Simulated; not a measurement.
Tb42+, configuration [Ar] 3d5. Method: Dirac Kohn-Sham, BLYP, spin-unpolarised, spherical densities, finite nucleus; open shells fill j = l - 1/2 first; Fermi nuclear charge, rms radius 5.06 fm; computed with a radial shooting solver on a logarithmic mesh with Libxc functionals.

Unscreened Slater integrals over Kohn-Sham orbitals (cm^-1). Large and small components are both included.

F0(3d5/2,3d5/2): 984710
F2(3d5/2,3d5/2): 507590
F4(3d5/2,3d5/2): 327980
F0(3d5/2,3d3/2): 993200
F2(3d5/2,3d3/2): 510250
G2(3d5/2,3d3/2): 503130
G4(3d5/2,3d3/2): 324980
F0(3d5/2,3p3/2): 910510
F2(3d5/2,3p3/2): 436310
G1(3d5/2,3p3/2): 460980
G3(3d5/2,3p3/2): 309190
F0(3d5/2,3p1/2): 937500
G3(3d5/2,3p1/2): 330370
F0(3d3/2,3d3/2): 1002000
F2(3d3/2,3d3/2): 513290
F0(3d3/2,3p3/2): 917030
F2(3d3/2,3p3/2): 435210
G1(3d3/2,3p3/2): 454610
G3(3d3/2,3p3/2): 304860
F0(3d3/2,3p1/2): 944700
G1(3d3/2,3p1/2): 500750
F0(3p3/2,3p3/2): 867150
F2(3p3/2,3p3/2): 434070
F0(3p3/2,3p1/2): 888860
G2(3p3/2,3p1/2): 436980
F0(3p1/2,3p1/2): 913050

The calculation behind this took 0.09 s on one thread (processor not recorded).
